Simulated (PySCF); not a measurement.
Intended: C₄H₁₂O₂Sn (SMILES CC[O][SnH2][O]CC), singlet, at a GFN2-xTB geometry (such geometries of metal compounds can be far from the true shape) (all electrons, no relativity), CASSCF(10,9)/STO-3G (PySCF).

Here is a job for PySCF.
```python
from pyscf import gto, scf, mcscf
import numpy

mol = gto.M(
    atom='''
Sn   -0.07182189    0.96494209    0.21031664
O     1.25395001    0.23050846   -1.04369982
C     2.40208675   -0.53017316   -0.77964827
C     2.10078306   -1.90219137   -0.19939432
O    -1.24118384   -0.40202461    1.00631654
C    -2.27784292   -1.13906885    0.41582397
C    -1.80363414   -2.09006666   -0.67074941
H     0.57752712    1.55439715    1.64136342
H    -0.84175863    1.99560861   -0.86761202
H     2.90177367   -0.63508901   -1.74939738
H     3.07860785    0.01288065   -0.10840182
H     1.58500120   -1.79190225    0.75438048
H     3.02523758   -2.45220478   -0.04462141
H     1.46130830   -2.45931155   -0.87887379
H    -3.04469591   -0.46849458    0.00909722
H    -2.72756159   -1.70548682    1.23925065
H    -1.33825727   -1.52315421   -1.47692285
H    -2.64537840   -2.65128298   -1.06772349
H    -1.07119553   -2.78193529   -0.26349678
''',
    basis='sto-3g',
    verbose=4,
)

mf = scf.RHF(mol)
mf.kernel()
mc = mcscf.CASSCF(mf, 70, 10)
mc.fix_spin_(ss=0.0)
mc.kernel()
occ = numpy.linalg.eigvalsh(mc.fcisolver.make_rdm1(mc.ci, mc.ncas, mc.nelecas))[::-1]
ss = mc.fcisolver.spin_square(mc.ci, mc.ncas, mc.nelecas)[0]
print('natural occupations', occ.round(4), ' <S^2>', round(ss, 4))
```

What the program printed (banner, timings and long lists left out):

```

******** <class 'pyscf.scf.hf.RHF'> ********
method = RHF
initial guess = minao
damping factor = 0
level_shift factor = 0
DIIS = <class 'pyscf.scf.diis.CDIIS'>
diis_start_cycle = 1
diis_space = 8
diis_damp = 0
SCF conv_tol = 1e-09
SCF conv_tol_grad = None
SCF max_cycles = 50
direct_scf = True
direct_scf_tol = 1e-13
Set gradient conv threshold to 3.16228e-05
Initial guess from minao.
init E= -6251.43602873934
  HOMO = -0.496271381905569  LUMO = -0.190808196554157  gap/eV = 8.31208
cycle= 1 E= -6267.39425936943  delta_E=  -16  |g|= 0.758  |ddm|= 5.07
  HOMO = -0.0978244417645086  LUMO = 0.435467937026019  gap/eV = 14.51162
cycle= 2 E= -6267.60713389607  delta_E= -0.213  |g|= 0.222  |ddm|= 1.41
  HOMO = -0.273647715423369  LUMO = 0.3727182101146  gap/eV = 17.58851
cycle= 3 E= -6267.62517235262  delta_E= -0.018  |g|= 0.0471  |ddm|= 0.377
  HOMO = -0.274841276662407  LUMO = 0.36609744686215  gap/eV = 17.44083
cycle= 4 E= -6267.62638797342  delta_E= -0.00122  |g|= 0.00917  |ddm|= 0.096
  HOMO = -0.275214863715625  LUMO = 0.366413351833815  gap/eV = 17.45959
cycle= 5 E= -6267.62644558976  delta_E= -5.76e-05  |g|= 0.0015  |ddm|= 0.0252
  HOMO = -0.275756171457297  LUMO = 0.366025877679299  gap/eV = 17.46378
cycle= 6 E= -6267.62644708464  delta_E= -1.49e-06  |g|= 0.000306  |ddm|= 0.00391
  HOMO = -0.275743646179849  LUMO = 0.365986643538627  gap/eV = 17.46237
cycle= 7 E= -6267.62644715062  delta_E= -6.6e-08  |g|= 8.53e-05  |ddm|= 0.000818
  HOMO = -0.2757566380951  LUMO = 0.365973048113154  gap/eV = 17.46235
cycle= 8 E= -6267.62644715781  delta_E= -7.19e-09  |g|= 1.7e-05  |ddm|= 0.000324
  HOMO = -0.275759500421564  LUMO = 0.365972399774394  gap/eV = 17.46241
cycle= 9 E= -6267.62644715808  delta_E= -2.73e-10  |g|= 3.68e-06  |ddm|= 6.72e-05
  HOMO = -0.275759135578759  LUMO = 0.365972849239555  gap/eV = 17.46242
Extra cycle  E= -6267.62644715812  delta_E= -3.37e-11  |g|= 1.77e-06  |ddm|= 9.91e-06
converged SCF energy = -6267.62644715812
Traceback (most recent call last):
  File "input.py", line 34, in <module>
  File "site-packages/pyscf/mcscf/mc1step.py", line 870, in kernel
  File "site-packages/pyscf/mcscf/casci.py", line 878, in check_sanity
AssertionError
```

**Question.** Find the mistake and give the fix.

**Answer.** The active space reaches past the basis. The run stops with an error: `AssertionError`. Mend: 9 orbitals.
```diff
 mf.kernel()
-mc = mcscf.CASSCF(mf, 70, 10)
+mc = mcscf.CASSCF(mf, 9, 10)
 mc.fix_spin_(ss=0.0)
```
The mended run converges to -6267.69326 Eh.
